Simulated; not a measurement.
`C[O][Al][CH3]`, charge 0, multiplicity 2.

**Question.** Give a relaxed structure at PBE0-D4/def2-TZVP (the Gaussian-basis code of the program). (An estimate is asked.)

**Answer.** The calculation gave: 
Z-matrix (Å, degrees):
```
C
O 1 1.396
H 1 1.098 2 112.6
H 1 1.095 2 110.2 3 -120.6
H 1 1.095 2 110.2 3 120.6
Al 2 1.693 1 137.4 3 0.4
C 6 1.974 2 118.5 1 0.5
H 7 1.095 6 109.3 2 65.7
H 7 1.095 6 109.6 2 -52.4
H 7 1.091 6 112.9 2 -173.6
```
This is one stationary point; other conformers may exist.

Wall times of runs on this molecule (10 atoms): PBE0-D4/def2-TZVP vibrational analysis, 97 s; PBE0-D4/def2-TZVP relaxation, 98 s. They ran on 4 threads (processor not recorded). The program was a development build.
